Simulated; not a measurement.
# A geometry optimisation of CH2AlFSi with B3LYP-D3(BJ)/def2-SVP

The starting geometry of this gas-phase singlet was optimised with GFN2-xTB.

```
atom    x (Å)    y (Å)    z (Å)
   C  -0.0023   0.8772   0.9279
  Al   0.1009  -0.4656  -0.5049
   F  -0.9714  -1.7266  -0.6781
  Si  -0.2128  -0.4465   2.0772
   H   1.0572  -0.5063  -1.7140
   H   0.3265   1.9037   0.9752
```

Question: Predict what it relaxes into with B3LYP-D3(BJ)/def2-SVP.

Answer: A bond breaks, leaving `[F][AlH][CH]=[Si]`. Contacts that open: Al2–Si4 (2.60 → 3.02 Å).

The energy falls by 0.56 eV over 10 steps:

| step | E − E(last) (eV) |
| --- | --- |
| 1 | 0.563 |
| 2 | 0.181 |
| 3 | 0.069 |
| 4 | 0.030 |
| 5 | 0.005 |
| 6 | 0.002 |
| 7 | 0.001 |
| 8 | 0.000 |
| 9 | 0.000 |
| 10 | 0.000 |

Final geometry (Å):

```tsv
atom	x (Å)	y (Å)	z (Å)
C	0.0992	0.6353	0.9898
Al	0.1343	-0.4624	-0.5882
F	-0.6498	-1.9416	-0.5002
Si	-0.7529	-0.0929	2.2721
H	0.8348	-0.0889	-1.9479
H	0.6323	1.5864	0.8575
```

Frequencies at the end are all real (lowest 78 cm⁻¹). Run with an electronic-structure code, 24 s on 1 thread of Arm Neoverse V1, with other jobs on the host.
